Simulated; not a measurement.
Reactions of CH6N2OSSi, SMILES `NC1N[SiH](O)S1`.

Gas-phase electronic energies from the program, PBE0-D4/def2-TZVP geometries. CCSD(T)/CBS adds triple-zeta CCSD(T) − MP2 to the extrapolated MP2 energy (def2 sets, frozen cores). This one scheme is used for every species, atoms too. Functionals use def2-TZVPP. Open shells (•) are unrestricted, without spin–orbit coupling. Spin–orbit coupling would lower the free atoms: a little for C, O, S, Si. One conformer a species, not always the lowest.

| reaction | CCSD(T)/CBS(def2) (eV) |
| --- | --- |
| `N[C@@H]1N[Si@@H](O)S1` → `N=C(S)N[SiH2]O` | 0.92 |
| `N[C@@H]1N[Si@@H](O)S1` → `N=C[Si](N)(O)S` | -0.30 |
| `N[C@@H]1N[Si@@H](O)S1` → C• + 6 H• + 2 N• + O• + S• + Si• | 46.39 |
| `N[C@@H]1N[Si@@H](O)S1` + H₂ → `O[SiH]1NCS1` + NH₃ | ? |

Fill in the missing values. (Estimate.)

The program gave: `N[C@@H]1N[Si@@H](O)S1` + H₂ → `O[SiH]1NCS1` + NH₃: -0.58 eV.

Largest T1 diagnostic: 0.013, for `N=C(S)N[SiH2]O`.

Wall times of runs on species here: PBE0-D4/def2-TZVP relaxation (6 runs), 0.15 to 31 s each. They ran on 2 to 4 threads of AMD EPYC 7R13 or Arm Neoverse V2 (where recorded), plus one NVIDIA H100 GPU for 3 of the runs. Some shared hosts and GPUs; development build.
